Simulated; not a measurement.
Reactions of Cl$_{2}$FH$_{3}$SSi$_{2}$, SMILES `F[SiH](Cl)S[SiH2]Cl`.

Isolated molecules relaxed with PBE0-D4/def2-TZVP; ΔE leaves out vibrations. CBS: MP2 limit from def2 TZ/QZ plus the TZ coupled-cluster correction, frozen cores. This one scheme is used for every species. DFT in def2-TZVPP. B3LYP here is the variant with VWN-RPA as its local correlation; programs differ in this. For Ge outer-core shells are correlated without core-valence functions, which leaves a few kJ/mol of doubt a bond. Scalar relativity is left out up to krypton. Each species was taken in one conformer, which may not be the lowest.

```tsv
reaction	CCSD(T)/CBS(def2) (kJ/mol)
`F[SiH](Cl)S[SiH2]Cl` + `COC=N` → `CO[SiH](F)S[SiH2]Cl` + `N=CCl`	?
`F[SiH](Cl)S[SiH2]Cl` + `F[SiH](Cl)C#[C][GeH3]` → `F[SiH](Cl)C#C[SiH2]Cl` + `F[SiH](Cl)[S][GeH3]`	-5
`F[SiH](Cl)S[SiH2]Cl` + `CC(F)OCCF` → `F[Si](F)(Cl)S[SiH2]Cl` + `CCOCCF`	-182
`F[SiH](Cl)S[SiH2]Cl` + `C[SiH](S)Cl` → `C[Si@@H](Cl)S[Si@@H](F)Cl` + `S[SiH2]Cl`	-6
```

(1) Fill in the missing values. (An estimate is asked.)

Largest T1 diagnostic: 0.014, for `COC=N`.

## Answers

(1) Computed: `F[SiH](Cl)S[SiH2]Cl` + `COC=N` → `CO[SiH](F)S[SiH2]Cl` + `N=CCl`: +33.0 kJ/mol.

Wall-clock times of runs on species here: PBE0-D4/def2-TZVP vibrational analysis (8 runs), 28 s to 3 min each. They ran on 2 to 8 threads of Arm Neoverse V1 (where recorded), plus one NVIDIA H100 GPU for 2 of the runs. Some shared hosts and GPUs; development build.
